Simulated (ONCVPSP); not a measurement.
**PBE ONCV dataset for Fr (Z = 87), scalar-relativistic all-electron reference.**

ONCVPSP 4.0.1 was run on this input:

```
# ATOM AND REFERENCE CONFIGURATION
# atsym  z   nc   nv     iexc    psfile
  Fr 87.00   13    3        4      upf
#
#   n    l    f
    1    0    2.00
    2    0    2.00
    2    1    6.00
    3    0    2.00
    3    1    6.00
    3    2   10.00
    4    0    2.00
    4    1    6.00
    4    2   10.00
    4    3   14.00
    5    0    2.00
    5    1    6.00
    5    2   10.00
    6    0    2.00
    6    1    6.00
    7    0    1.00
#
# PSEUDOPOTENTIAL AND OPTIMIZATION
# lmax
    2
#
#   l,   rc,      ep,       ncon, nbas, qcut
    0    2.90    0.00    5    9    4.80
    1    3.10    0.00    3    7    4.30
    2    3.35    0.20    3    8    2.40
#
# LOCAL POTENTIAL
# lloc, lpopt,  rc(5),   dvloc0
    4    4    2.80    0.00
#
# VANDERBILT-KLEINMAN-BYLANDER PROJECTORs
# l, nproj, debl
    0    2    2.90
    1    2    2.30
    2    3    2.00
#
# MODEL CORE CHARGE
# icmod, fcfact, rcfact
    1    0.75    0.00
#
# LOG DERIVATIVE ANALYSIS
# epsh1, epsh2, depsh
   -3.00    5.00    0.02
#
# OUTPUT GRID
# rlmax, drl
    6.00    0.01
#
# TEST CONFIGURATIONS
# ncnf
    4
# nvcnf
#   n    l    f
    3
    6    0    2.00
    6    1    6.00
    7    0    0.00
#
    3
    6    0    2.00
    6    1    6.00
    7    0    0.50
#
    4
    6    0    2.00
    6    1    6.00
    7    0    0.00
    7    1    1.00
#
    3
    6    0    2.00
    6    1    5.00
    7    0    1.00
#
```

Command:

```bash
oncvpsp.x < Fr.dat > Fr.out
```

Output (shortened: citation, most of the input echo, consistency checks and plot data are left out):

```
ONCVPSP  (Optimized Norm-Conservinng Vanderbilt PSeudopotential)
scalar-relativistic version 4.0.1

#   n    l    f        energy (Ha)
    1    0    2.00    -3.7271287E+03
    2    0    2.00    -6.8182246E+02
    2    1    6.00    -5.7606115E+02
    3    0    2.00    -1.6818515E+02
    3    1    6.00    -1.3839293E+02
    3    2   10.00    -1.1038571E+02
    4    0    2.00    -4.0691539E+01
    4    1    6.00    -3.0945180E+01
    4    2   10.00    -2.0409460E+01
    4    3   14.00    -8.9731875E+00
    5    0    2.00    -8.1504675E+00
    5    1    6.00    -5.2751474E+00
    5    2   10.00    -2.1175010E+00
    6    0    2.00    -1.0457281E+00
    6    1    6.00    -4.4863360E-01
    7    0    1.00    -7.9727382E-02

Reference configufation results
  iterations    25
  all-electron total energy (Ha)   -2.42585996D+04

Begin loop to  construct optimized pseudo wave functions
and semi-local pseudopoentials for all angular momenta

Calculating optimized projector #   1

 for l=   0

    Fraction of norm inside rc  0.960025
    Optimizing pswf for qcut=   4.80 a_B^-1,  ecut=  11.52 Ha
    Residual kinetic energy error=  1.58D-06 Ha

    Energy error per electron        Cutoff
         Ha          eV             Ha
         0.01000     0.27211        5.72
         0.00100     0.02721        7.77
         0.00010     0.00272        9.20
         0.00001     0.00027       10.78

Calculating optimized projector #   2

 for l=   0

    Fraction of norm inside rc  0.058200
    Optimizing pswf for qcut=   4.80 a_B^-1,  ecut=  11.52 Ha
    Residual kinetic energy error=  5.88D-07 Ha

    Energy error per electron        Cutoff
         Ha          eV             Ha
         0.01000     0.27211        3.41
         0.00100     0.02721        6.45
         0.00010     0.00272        8.43
         0.00001     0.00027        9.97

   Wellstate for l =  1  n =  9
     eigenvalue =   1.8514
     asymptotic potential =   2.3514
     half-point radius =  5.7743

Calculating optimized projector #   1

 for l=   1

    Fraction of norm inside rc  0.862874
    Optimizing pswf for qcut=   4.31 a_B^-1,  ecut=   9.27 Ha
    Residual kinetic energy error=  2.70D-07 Ha

    Energy error per electron        Cutoff
         Ha          eV             Ha
         0.01000     0.27211        2.24
         0.00100     0.02721        3.09
         0.00010     0.00272        6.14
         0.00001     0.00027        7.44

Calculating optimized projector #   2

 for l=   1

    Fraction of norm inside rc  0.192822
    Optimizing pswf for qcut=   4.31 a_B^-1,  ecut=   9.27 Ha
    Residual kinetic energy error=  2.12D-05 Ha

    Energy error per electron        Cutoff
         Ha          eV             Ha
         0.01000     0.27211        3.97
         0.00100     0.02721        5.91
         0.00010     0.00272        7.96
         0.00001     0.00027       14.22

WARNING wellstate: moderately localized bound state found for n= 6 l=  2
WARNING scattering state with energy  0.05000000
WARNING will be used for the first projector

   Wellstate for l =  2  n =  6
     eigenvalue =   0.0500
     asymptotic potential =   0.5500
     half-point radius =  6.6914

   Wellstate for l =  2  n =  9
     eigenvalue =   2.0500
     asymptotic potential =   2.5500
     half-point radius =  6.1825

   Wellstate for l =  2  n = 10
     eigenvalue =   4.0500
     asymptotic potential =   4.5500
     half-point radius =  5.4084

Calculating optimized projector #   1

 for l=   2

    Fraction of norm inside rc  0.447668
    Optimizing pswf for qcut=   2.40 a_B^-1,  ecut=   2.89 Ha
    Residual kinetic energy error=  5.68D-04 Ha

    Energy error per electron        Cutoff
         Ha          eV             Ha
         0.01000     0.27211        1.83
         0.00100     0.02721        2.67
         0.00010     0.00272        5.48
         0.00001     0.00027       21.38

Calculating optimized projector #   2

 for l=   2

    Fraction of norm inside rc  0.207689
    Optimizing pswf for qcut=   2.40 a_B^-1,  ecut=   2.89 Ha
    Residual kinetic energy error=  1.67D-01 Ha

    Energy error per electron        Cutoff
         Ha          eV             Ha
         0.01000     0.27211        3.83
         0.00100     0.02721        5.18
         0.00010     0.00272       14.52
         0.00001     0.00027       27.28

Calculating optimized projector #   3

 for l=   2

    Fraction of norm inside rc  0.175021
    Optimizing pswf for qcut=   2.40 a_B^-1,  ecut=   2.89 Ha
    Residual kinetic energy error=  1.31D+00 Ha

    Energy error per electron        Cutoff
         Ha          eV             Ha
         0.01000     0.27211        6.85
         0.00100     0.02721       10.64
         0.00010     0.00272       33.38
         0.00001     0.00027       49.99

Construct Vanderbilt / Kleinmman-Bylander projectors

B matrix Hermiticity error, ll=   0
   1   2    5.2637E-05

  Orthonormal projector coefficients  3.8588E+00 -3.1203E-01

B matrix Hermiticity error, ll=   1
   1   2    1.4619E-04

  Orthonormal projector coefficients  9.3761E-01 -4.5426E-02

B matrix Hermiticity error, ll=   2
   1   2    6.2452E-05
   1   3   -1.0225E-04
   2   3    1.2434E-04

  Orthonormal projector coefficients  1.4893E+00  7.3025E-01  2.9549E-01

Model core correction analysis
  based on d2Exc/dn_idn_j

d2excae - all-electron derivatives

   -2.249164D-02   -1.710750D-02   -8.756026D-04
   -1.718395D-02   -1.819761D-02   -8.156890D-04
   -1.025538D-03   -1.187566D-03   -2.616787D-04

d2excps - pseudofunction derivatives with no core correction

   -3.346348D-02   -2.243677D-02   -1.634439D-03
   -2.251829D-02   -1.984152D-02   -1.232055D-03
   -1.791398D-03   -1.620820D-03   -3.249136D-04

rms 2nd derivative error    4.490329E-03

Polynomial model core charge

d2excps - pseudofunction derivatives with core correction

   -2.067967D-02   -1.654654D-02   -7.481538D-04
   -1.662301D-02   -1.717231D-02   -8.311663D-04
   -8.980484D-04   -1.202983D-03   -2.576583D-04

rms 2nd derivative error    7.451172E-04

Pseudoatom total energy  -19.630977

Diagnostic tests using Vanderbilt-Kleinman-Bylander pseudopotentials
  1 or more projectors used as specified by nproj input data

   l    rcore       rmatch      e in        delta e   norm test  slope test

   0   2.9148514   3.0033526  -1.0457281   0.0000002   1.0001056   1.0001008
   0   2.9148514   3.0033526  -0.0797274   0.0000004   1.0000132   1.0000111

   1   3.1131081   3.2076288  -0.4486336   0.0000019   1.0000790   1.0000854
   1   3.1131081   3.2076288   1.8513664   0.0000383   1.0000195   1.0000195

   2   3.3648674   3.4670320   0.0500000  -0.0000346   1.0000136   1.0000136
   2   3.3648674   3.4670320   2.0500000  -0.0000100   1.0001464   1.0001464
   2   3.3648674   3.4670320   4.0500000   0.0002282   1.0001315   1.0001315

 Testing for bound ghosts
   n   l    E NL Schr. Eq   E Basis Diag.   E Cutoff

   1   0       -1.045728       -1.045728     41.33
   2   0       -0.079727       -0.061569     41.33

   2   1       -0.448632       -0.448629     23.06

   3   2       -0.008099        0.007116     39.05

 Testing for highly-localized positive-energy ghosts
       l    <radius>/rc     E Basis Diag.   E Cutoff

Test configuration 0

   n   l     f        eae           eps        diff
   1   0  2.0000-3727.12866020
   2   0  2.0000 -681.82246251
   2   1  6.0000 -576.06114820
   3   0  2.0000 -168.18515106
   3   1  6.0000 -138.39292918
   3   2 10.0000 -110.38571366
   4   0  2.0000  -40.69153879
   4   1  6.0000  -30.94518012
   4   2 10.0000  -20.40946043
   4   3 14.0000   -8.97318746
   5   0  2.0000   -8.15046751
   5   1  6.0000   -5.27514736
   5   2 10.0000   -2.11750101
   6   0  2.0000   -1.04572810   -1.04572785    2.45D-07
   6   1  6.0000   -0.44863360   -0.44863169    1.91D-06
   7   0  1.0000   -0.07972738   -0.07972701    3.75D-07

    Total energies and differences
      AE_ref= -2.42585996D+04  AE_tst= -2.42585996D+04  dif=  0.00D+00
      PS_ref= -1.96309771D+01  PS_tst= -1.96309771D+01  dif=  9.59D-14
      PSP excitation error= -9.59D-14

Test configuration 1

   n   l     f        eae           eps        diff
   1   0  2.0000-3727.32409134
   2   0  2.0000 -682.01783622
   2   1  6.0000 -576.25650501
   3   0  2.0000 -168.38054762
   3   1  6.0000 -138.58832229
   3   2 10.0000 -110.58110836
   4   0  2.0000  -40.88690573
   4   1  6.0000  -31.14053488
   4   2 10.0000  -20.60480503
   4   3 14.0000   -9.16852902
   5   0  2.0000   -8.34564629
   5   1  6.0000   -5.47022407
   5   2 10.0000   -2.31235274
   6   0  2.0000   -1.23991364   -1.23992495   -1.13D-05
   6   1  6.0000   -0.63997185   -0.63986258    1.09D-04

    Total energies and differences
      AE_ref= -2.42585996D+04  AE_tst= -2.42584513D+04  dif=  1.48D-01
      PS_ref= -1.96309771D+01  PS_tst= -1.94826751D+01  dif=  1.48D-01
      PSP excitation error= -1.26D-05

Test configuration 2

   n   l     f        eae           eps        diff
   1   0  2.0000-3727.22023978
   2   0  2.0000 -681.91402233
   2   1  6.0000 -576.15270152
   3   0  2.0000 -168.27672063
   3   1  6.0000 -138.48449747
   3   2 10.0000 -110.47728251
   4   0  2.0000  -40.78309841
   4   1  6.0000  -31.03673531
   4   2 10.0000  -20.50101194
   4   3 14.0000   -9.06473795
   5   0  2.0000   -8.24195977
   5   1  6.0000   -5.36660207
   5   2 10.0000   -2.20887286
   6   0  2.0000   -1.13689705   -1.13690000   -2.95D-06
   6   1  6.0000   -0.53878084   -0.53873820    4.26D-05
   7   0  0.5000   -0.14720391   -0.14720595   -2.04D-06

    Total energies and differences
      AE_ref= -2.42585996D+04  AE_tst= -2.42585432D+04  dif=  5.64D-02
      PS_ref= -1.96309771D+01  PS_tst= -1.95746077D+01  dif=  5.64D-02
      PSP excitation error= -4.64D-06

Test configuration 3

   n   l     f        eae           eps        diff
   1   0  2.0000-3727.18342859
   2   0  2.0000 -681.87724762
   2   1  6.0000 -576.11591103
   3   0  2.0000 -168.24000207
   3   1  6.0000 -138.44777689
   3   2 10.0000 -110.44056201
   4   0  2.0000  -40.74639883
   4   1  6.0000  -31.00003314
   4   2 10.0000  -20.46430839
   4   3 14.0000   -9.02803675
   5   0  2.0000   -8.20525668
   5   1  6.0000   -5.32986885
   5   2 10.0000   -2.17209042
   6   0  2.0000   -1.10025490   -1.09990390    3.51D-04
   6   1  6.0000   -0.50129179   -0.50086266    4.29D-04
   7   1  1.0000   -0.04676825   -0.04679642   -2.82D-05

    Total energies and differences
      AE_ref= -2.42585996D+04  AE_tst= -2.42585406D+04  dif=  5.90D-02
      PS_ref= -1.96309771D+01  PS_tst= -1.95720748D+01  dif=  5.89D-02
      PSP excitation error=  1.41D-04

Test configuration 4

   n   l     f        eae           eps        diff
   1   0  2.0000-3727.49041775
   2   0  2.0000 -682.18252197
   2   1  6.0000 -576.42135094
   3   0  2.0000 -168.54429080
   3   1  6.0000 -138.75207274
   3   2 10.0000 -110.74485812
   4   0  2.0000  -41.04993764
   4   1  6.0000  -31.30348737
   4   2 10.0000  -20.76766725
   4   3 14.0000   -9.33129964
   5   0  2.0000   -8.50651847
   5   1  6.0000   -5.63060995
   5   2 10.0000   -2.47087189
   6   0  2.0000   -1.37704503   -1.37912889   -2.08D-03
   6   1  5.0000   -0.75579849   -0.75767942   -1.88D-03
   7   0  1.0000   -0.27425535   -0.27420239    5.30D-05

    Total energies and differences
      AE_ref= -2.42585996D+04  AE_tst= -2.42580015D+04  dif=  5.98D-01
      PS_ref= -1.96309771D+01  PS_tst= -1.90316366D+01  dif=  5.99D-01
      PSP excitation error= -1.19D-03
```

The run took about 4.8 s on one core of a shared server CPU.
